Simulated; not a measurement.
Ligand exchange: CuH + SiH3I → CuI + SiH4

Species: CuH, singlet; SiH3I `[SiH3]I`, singlet; CuI, singlet; SiH4 (silane) `[SiH4]`, singlet. The partners trade H for I: Cu–H and Si–I bonds give way to Cu–I and Si–H.

Shapes, held fixed at every level: PBE0-D4/def2-TZVP. Programs: an electronic-structure code. The zero-point and thermal change to 298 K, harmonic and unscaled (PBE0-D4/def2-TZVP), is +5.3 kJ/mol.

```tsv
level	kind	ΔH(298 K) (kJ/mol)	core time (sum over the molecules)
HF/def2-SVP	Hartree–Fock	-158.5	–
r2SCAN-D4/def2-TZVPP	meta-GGA	-76.1	14 s
B3LYP-D4/def2-TZVPP	global hybrid	-82.2	9.3 s
BHLYP-D4/def2-TZVPP	global hybrid	-104.8	7.9 s
PBE0-D4/def2-TZVPP	global hybrid	-84.0	7.4 s
wB97X-V/def2-TZVPP	range-separated hybrid	-92.3	20 s
wB97M-V/def2-TZVPP	range-separated hybrid	-86.9	27 s
```

wB97M-V/def2-TZVPP gives ΔH(298 K) = -86.9 kJ/mol; the levels span -158.5 to -76.1. The median of the levels is -86.9. No measured value is set beside it here. For atoms past krypton def2 sets carry core potentials with scalar relativity. Relativity is left out for Cu. Core time is wall time times threads, on shared x86 and Arm servers, and rough.

Cost: 32 timed runs behind this (inputs of 2 to 5 atoms) took 0.15 to 46 s of wall time each (median 1.5 s), on 2 threads of AMD EPYC 7R13 (where recorded). Some hosts were shared, and the program was a development build.
